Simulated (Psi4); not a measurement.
C6H12BO2, doublet, at a GFN2-xTB geometry. Base run: Psi4 1.11 with TPSS/STO-3G.

Geometry (Å):
```xyz
21

C      1.4496     0.8245     1.1800
C      0.8404     0.0726     0.0772
C      1.5708     0.3807    -1.2426
O      0.9480    -1.3324     0.3065
B     -0.2418    -1.9234     0.0523
O     -1.2289    -1.0407    -0.2357
C     -0.7447     0.2815    -0.0442
C     -1.1982     1.1672    -1.1985
C     -1.3234     0.8099     1.2727
H      1.7559     1.8402     1.0301
H      1.6405     0.3455     2.1182
H      1.5148     1.4382    -1.4796
H      1.1439    -0.2061    -2.0518
H      2.6140     0.0958    -1.1278
H     -0.4004    -3.0741     0.0723
H     -2.2835     1.2377    -1.1750
H     -0.7796     2.1645    -1.0966
H     -0.9101     0.7463    -2.1566
H     -1.0211     0.1677     2.0961
H     -0.9760     1.8221     1.4610
H     -2.4096     0.8052     1.2133
```
Charge 0, spin multiplicity 2.
Orbitals are unrestricted.
All else is at Psi4's defaults (density fitting).
Base energy -406.14041 Eh.

Variants of this job, named by their change:

| change | ΔE vs base (µEh) | SCF cycles | grid points | basis functions | outcome |
|---|---|---|---|---|---|
| base | 0.0 | 10 | 434811 | 57 | converged |
| dft_nuclear_scheme = stratmann | 34.3 | 10 | 401021 | 57 | converged |
| guess = sapgau | 0.0 | 12 | 434811 | 57 | converged |
| dft_radial_points = 35 | 423 | 10 | 207071 | 57 | converged |
| df_basis_scf = cc-pvtz-jkfit | 2534 | 10 | 434811 | 57 | converged |
| df_basis_scf = cc-pvqz-jkfit | 2670 | 10 | 434811 | 57 | converged |
| dft_nuclear_scheme = becke | -11.9 | 10 | 431797 | 57 | converged |
| dft_spherical_points = 974 | 6.4 | 10 | 1398649 | 57 | converged |
| dft_radial_scheme = mura | -0.1 | 10 | 444344 | 57 | converged |
| cholesky_tolerance = 1e-3 (with scf_type cd) | - | - | - | 57 | too little memory |
| dft_radial_scheme = becke | -0.7 | 10 | 385984 | 57 | converged |
| guess = gwh | 0.0 | 11 | 434811 | 57 | converged |
| ints_tolerance = 1e-8 | 0.0 | 10 | 434811 | 57 | converged |

Open shells are given as the SCF converged; they aren't shown to be the lowest states, and a large step between rows can be another state.

- cholesky_tolerance = 1e-3 (with scf_type cd): ended with `Fatal Error: Disk algorithm for CD JK not implemented.` This comes from the memory given to this run: Psi4 keeps Cholesky vectors in memory alone, and scf_type cd is a valid setting that works when they fit.
